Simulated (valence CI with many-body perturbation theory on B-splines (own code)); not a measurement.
E1 line list for Hs LXXVII

Calculated by valence CI with perturbative core correlation (CI+MBPT): four valence electrons over a frozen Dirac-Fock core [Ar] 3d10, radial functions for each j: 11 s, 11 p, 10 d, 8 f, 5 g, 2 h, with the one-electron correlation potential Σ1 (screened to all orders), the two-electron term Σ2, the three-electron term Σ3, Breit, model QED; selected single and double excitations, second order for the rest, scaled by the run's own slope (own B-spline code, finite nucleus).

No measured spectrum was set against this ion. As an estimate, large intervals hold to a few tenths of a per cent, small ones and those within an open d or f shell to about a per cent. Among the levels kept, up to 580 cm⁻¹ of a level comes from second order outside the variational space, and about a tenth of that is noise between levels of different J, which matters for small intervals.

Lines 151 to 200 of 567 in falling wavelength, among levels below 21267 × 10³ cm⁻¹, chosen from the strongest by gf and those to the six lowest levels. Wavelengths and rates use the calculated energies. Electric multipoles are in the length gauge, E1 and E2 with the static RPA response of the core. Weak lines are less certain than strong ones. Lines between different terms over intervals too small for the method are left out, as are lines whose strength nearly cancels. Where a level lies close to another of its J and parity, the split of strength between their lines is uncertain. The highest levels of a list are the least certain.

Levels are named by their leading jj configuration (3d3/2^4 stands for four electrons in 3d with j = 3/2), which in mixed levels can hold well under half, so a name can repeat and another be missing. Letters in brackets count levels of one name in rising energy.

```tsv
λ vac (Å)	Upper	Lower	A (s⁻¹)	S (a.u.)
30.16	(4s 4p1/2 4d5/2^2) J=4 [a]	(4s 4p1/2 4p3/2 4d5/2) J=3 [c]	4.73e+11	5.77e-02
30.08	(4s 4p1/2 4d3/2 4d5/2) J=3 [c]	(4s 4p1/2 4p3/2 4d3/2) J=2 [d]	1.43e+11	1.35e-02
30.01	(4s 4p1/2 4d5/2^2) J=3 [a]	(4s 4p1/2 4p3/2 4d5/2) J=2 [c]	6.73e+11	6.28e-02
29.99	(4s 4p1/2 4d5/2^2) J=2 [a]	(4s 4p1/2 4p3/2 4d5/2) J=1 [b]	3.35e+11	2.23e-02
29.96	(4s 4p1/2 4d3/2 4d5/2) J=3 [b]	(4s 4p1/2 4p3/2 4d3/2) J=3 [c]	3.42e+11	3.18e-02
29.91	(4s 4p1/2 4d3/2 4d5/2) J=4 [a]	(4s 4p1/2 4p3/2 4d3/2) J=4	1.47e+11	1.75e-02
29.89	(4s 4p1/2 4p3/2 4d5/2) J=2 [b]	(4s 4p1/2 4p3/2^2) J=2 [b]	6.25e+11	4.12e-02
29.88	(4s 4p1/2 4d3/2 4d5/2) J=4 [b]	(4s 4p1/2 4p3/2 4d3/2) J=3 [b]	2.43e+11	2.89e-02
29.84	(4s^2 4d3/2 4f7/2) J=3	(4s 4p1/2 4p3/2 4d5/2) J=2 [d]	7.83e+11	7.19e-02
29.80	(4s 4p1/2 4p3/2 4d5/2) J=2 [b]	(4s 4p1/2 4p3/2^2) J=1 [a]	1.88e+11	1.23e-02
29.62	(4s 4p1/2 4d5/2^2) J=1 [a]	(4s 4p1/2 4p3/2 4d5/2) J=2 [d]	5.17e+11	1.99e-02
29.61	(4s 4p1/2 4d5/2^2) J=4 [b]	(4s 4p1/2 4p3/2 4d5/2) J=3 [d]	2.58e+12	2.98e-01
29.59	(4s 4p1/2 4d3/2 4d5/2) J=2 [d]	(4s 4p1/2 4p3/2 4d3/2) J=2 [d]	4.47e+11	2.86e-02
29.56	(4s 4p1/2 4d5/2^2) J=2 [b]	(4s 4p1/2 4p3/2 4d5/2) J=3 [d]	4.48e+11	2.86e-02
29.55	(4s 4p1/2 4d5/2^2) J=5	(4s 4p1/2 4p3/2 4d5/2) J=4 [c]	1.48e+12	2.08e-01
29.54	(4s 4p1/2 4d5/2^2) J=3 [b]	(4s 4p1/2 4p3/2 4d5/2) J=2 [d]	2.04e+12	1.82e-01
29.43	(4s 4p1/2 4d5/2^2) J=2 [b]	(4s 4p1/2 4p3/2 4d5/2) J=2 [c]	7.54e+11	4.75e-02
29.35	(4s 4p1/2 4p3/2 4d5/2) J=1 [b]	(4s 4p1/2 4p3/2^2) J=1 [b]	3.62e+11	1.35e-02
29.35	(4s 4p1/2 4d5/2^2) J=4 [a]	(4s 4p1/2 4p3/2 4d5/2) J=3 [b]	6.92e+11	7.77e-02
29.34	(4s^2 4d3/2 4d5/2) J=3	(4s^2 4p3/2 4d3/2) J=3	4.95e+11	4.32e-02
29.34	(4s 4p1/2 4d5/2^2) J=3 [b]	(4s 4p1/2 4p3/2 4d5/2) J=3 [d]	2.50e+11	2.18e-02
29.31	(4s^2 4d5/2^2) J=2	(4s^2 4p3/2 4d5/2) J=1	1.24e+12	7.70e-02
29.28	(4s 4p1/2 4d5/2^2) J=2 [b]	(4s 4p1/2 4p3/2 4d5/2) J=1 [c]	4.21e+11	2.61e-02
29.27	(4s 4p1/2 4d3/2 4d5/2) J=1 [b]	(4s 4p1/2 4p3/2 4d3/2) J=1 [c]	3.55e+11	1.32e-02
29.22	(4s 4p1/2 4d3/2 4d5/2) J=3 [b]	(4s 4p1/2 4p3/2 4d3/2) J=2 [b]	3.84e+11	3.31e-02
29.18	(4s 4p1/2 4d5/2^2) J=1 [a]	(4s 4p1/2 4p3/2 4d5/2) J=0	6.81e+11	2.50e-02
29.16	(4s 4p1/2 4d3/2 4d5/2) J=1 [c]	(4s 4p1/2 4p3/2 4d3/2) J=0 [b]	2.93e+11	1.08e-02
29.15	(4s 4p1/2 4d5/2^2) J=1 [a]	(4s 4p1/2 4p3/2 4d5/2) J=1 [c]	1.14e+12	4.17e-02
29.14	(4s^2 4d5/2^2) J=4	(4s^2 4p3/2 4d5/2) J=3	3.37e+12	3.70e-01
29.14	(4p1/2^2 4p3/2 4d5/2) J=2	(4p1/2^2 4p3/2^2) J=2	9.98e+11	6.09e-02
29.12	(4s 4p1/2 4d3/2 4d5/2) J=5	(4s 4p1/2 4p3/2 4d3/2) J=4	2.30e+11	3.09e-02
29.08	(4s 4p1/2 4p3/2 4d5/2) J=1 [a]	(4s 4p1/2 4p3/2^2) J=0	6.18e+11	2.25e-02
29.07	(4s 4p1/2 4d3/2 4d5/2) J=0	(4s 4p1/2 4p3/2 4d3/2) J=1 [c]	8.92e+11	1.08e-02
29.06	(4s 4p1/2 4d3/2 4d5/2) J=3 [a]	(4s 4p1/2 4p3/2 4d3/2) J=3 [a]	4.67e+11	3.96e-02
29.05	(4s 4p1/2^2 4d5/2) J=2	(4s 4p1/2^2 4p3/2) J=1	1.45e+12	8.78e-02
29.01	(4s 4p1/2 4d3/2 4d5/2) J=1 [b]	(4s 4p1/2 4p3/2 4d3/2) J=1 [b]	7.62e+11	2.75e-02
28.99	(4s 4p1/2 4d5/2^2) J=3 [a]	(4s 4p1/2 4p3/2 4d5/2) J=4 [c]	2.63e+11	2.21e-02
28.97	(4s 4p1/2 4d5/2^2) J=2 [a]	(4s 4p1/2 4p3/2 4d5/2) J=1 [a]	6.05e+11	3.63e-02
28.95	(4s^2 4p3/2 4d5/2) J=2	(4s^2 4p3/2^2) J=2	1.20e+12	7.21e-02
28.93	(4s 4p1/2 4p3/2 4f5/2) J=3 [b]	(4s 4p1/2 4p3/2 4d3/2) J=3 [b]	3.15e+11	2.63e-02
28.88	(4s 4p1/2 4d3/2 4d5/2) J=4 [a]	(4s 4p1/2 4p3/2 4d3/2) J=3 [a]	3.18e+11	3.40e-02
28.88	(4s^2 4d5/2^2) J=2	(4s^2 4p3/2 4d5/2) J=3	4.78e+11	2.84e-02
28.86	(4s 4p1/2 4d5/2^2) J=4 [a]	(4s 4p1/2 4p3/2 4d5/2) J=3 [a]	1.97e+12	2.10e-01
28.86	(4s 4p1/2 4d3/2 4d5/2) J=1 [c]	(4s 4p1/2 4p3/2 4d3/2) J=1 [d]	1.02e+12	3.65e-02
28.86	(4s 4p1/2 4p3/2 4f5/2) J=2 [b]	(4s 4p1/2 4p3/2 4d3/2) J=2 [c]	4.89e+11	2.90e-02
28.84	(4s 4p1/2 4d5/2^2) J=5	(4s 4p1/2 4p3/2 4d5/2) J=4 [b]	1.23e+12	1.60e-01
28.82	(4s 4p1/2 4d5/2^2) J=0	(4s 4p1/2 4p3/2 4d5/2) J=1 [b]	2.07e+12	2.44e-02
28.81	(4s 4p1/2 4d3/2 4d5/2) J=0	(4s 4p1/2 4p3/2 4d3/2) J=1 [b]	9.73e+11	1.15e-02
28.80	(4s^2 4p1/2 4f5/2) J=2	(4s^2 4p1/2 4d3/2) J=1	9.21e+11	5.42e-02
28.78	(4s 4p1/2 4d3/2 4d5/2) J=2 [b]	(4s 4p1/2 4p3/2 4d3/2) J=2 [b]	9.90e+11	5.83e-02
```

Time and hardware: the calculation behind this took 2.1 min of wall time on one thread of Intel Xeon Platinum 8488C (Sapphire Rapids). The host was shared, so the time is rough.
